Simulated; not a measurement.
The numbers below are computed, except where a source is named.
Excited configurations of Am III: one electron is placed in a higher orbital outside [Rn] 5f6. The ground configuration is [Rn] 5f7. Code: a radial shooting solver on a logarithmic mesh with Libxc functionals. Model: scalar-relativistic Kohn-Sham, PBE, spin-polarised, spherical densities, finite nucleus; open shells are filled with parallel spins first (spin-orbit coupling, left out, can overturn this in heavy ions); Fermi nuclear charge, rms radius 5.9048 fm. Excitation = E - E(ground); binding = E(ion) - E, where the ion is the core of charge +3; n* = 3/sqrt(2 binding) in atomic units, and the quantum defect is n - n*.

\begin{tabular}{lrrrr}
outer orbital & excitation (eV) & binding (eV) & n* & quantum defect \\ \hline
6d & 4.806 & 19.228 & 2.524 & 3.476 \\
6f & 16.048 & 7.986 & 3.916 & 2.084 \\
7s & 3.965 & 20.069 & 2.470 & 4.530 \\
7p & 9.521 & 14.513 & 2.905 & 4.095 \\
7d & 14.680 & 9.354 & 3.618 & 3.382 \\
7f & 18.687 & 5.347 & 4.785 & 2.215 \\
\end{tabular}

The Delta-SCF ionisation energy is 24.034 eV (NIST Atomic Spectra Database: 21.7 eV, semi-empirical). Self-interaction in the functional shifts the binding energies and quantum defects, so they are the method's values and not measured ones. Open shells are spherical and high-spin; term and fine-structure splittings are not resolved. Spin-orbit splitting is averaged out at the scalar-relativistic level.

Time and hardware: 8 timed runs behind this took 0.35 to 0.45 s of wall time each (median 0.38 s), on one thread (processor not recorded).
